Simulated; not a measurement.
Consider the redistribution: `F[CH2][AlH][F]` + `FC1([SiH3])C[SiH2]1` → `F[CH2][AlH][SiH3]` + `FC1(F)C[SiH2]1`.

Isolated molecules relaxed with PBE0-D4/def2-TZVP; ΔE leaves out vibrations. CBS: MP2 limit from def2 TZ/QZ plus the TZ coupled-cluster correction, frozen cores. DFT in def2-TZVPP. One conformer a species, not always the lowest.

```csv
level,ΔE (kJ/mol)
LDA (SPW92),205.1
r2SCAN-D4,228.3
CAM-B3LYP-D4,235.4
ωB97M-V,237.8
B2PLYP,240.7
PBE0,214.3
HF/def2-TZVPP,231.8
HF/CBS(def2),235.7
```

Task: What does CCSD(T)/CBS give? (Best estimate.)

Result: Computed: +245.3 kJ/mol. The listed levels differ from it by -40.2, -17.0, -9.9, -7.5, -4.6, -31.0, -13.5, -9.6 kJ/mol.

Largest T1 diagnostic among the species: 0.013.

Leaving LDA and LC-ωPBE aside and taking each functional with its dispersion term where it has one, the values, not all of them listed here, spread over 28.5 kJ/mol, from PBE-D4 to B2PLYP. LDA lies −3.3 kJ/mol from PBE without D4. From BLYP to BHLYP (50 % exact exchange), in def2-TZVPP and without D4, ΔE moves by +10.4 kJ/mol.

CCSD(T)/CBS has its own doubt, a few kJ/mol and more with outer-core shells, so smaller differences from it don't rank the levels.

Wall-clock times of runs on species here (7 to 12 atoms): PBE-D4/def2-TZVPP single point (4 runs), 2.4 to 3.7 s each; PBE0-D4/def2-TZVP vibrational analysis (4 runs), 79 s to 3.2 min each. They ran on 2 to 4 threads of Arm Neoverse V1 or Arm Neoverse V2. The hosts were shared, and the program was a development build.
